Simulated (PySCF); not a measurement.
C₂H₉AlO₂, neutral, multiplicity 1. Atoms are numbered in the order given.

```xyz
14

Al    -0.7824     0.7279     0.7287
H     -0.3372     0.4994     2.2463
H     -2.2663     0.3040     0.2820
O     -0.0628     2.0524    -0.1416
H     -0.5930     2.6697    -0.6473
C      0.9041    -0.5328    -1.3873
O      0.3399    -0.6927    -0.0942
C      0.2924    -2.0188     0.3943
H      0.3026    -1.0732    -2.1367
H      0.8926     0.5469    -1.5819
H      1.9371    -0.9144    -1.3880
H      1.3061    -2.4494     0.4073
H     -0.3704    -2.6396    -0.2304
H     -0.0961    -1.9736     1.4203
```

Geometry optimised at PBE0-D3(BJ)/def2-SVP. The structure was generated by enumeration; whether it is a known compound was not checked.

These are PBE0/def2-TZVP (PySCF) values and carry that method's errors.

Gas-phase values at a fixed geometry.

```json
{
 "total_energy": "-474.26945 hartree",
 "highest_occupied_level": "-7.14 eV",
 "lowest_empty_level": "0.54 eV",
 "orbital_gap": "7.68 eV",
 "dipole_moment": "4.43 D",
 "quadrupole, principal values (traceless, Buckingham form, about the centre of nuclear charge)": "-8.59, -2.00, 10.59 D·Å",
 "mean_static_polarisability": "61.4 bohr³ (9.09 Å³)",
 "polarisability_principal_values": "56.7, 62.2, 65.2 bohr³"
}
```
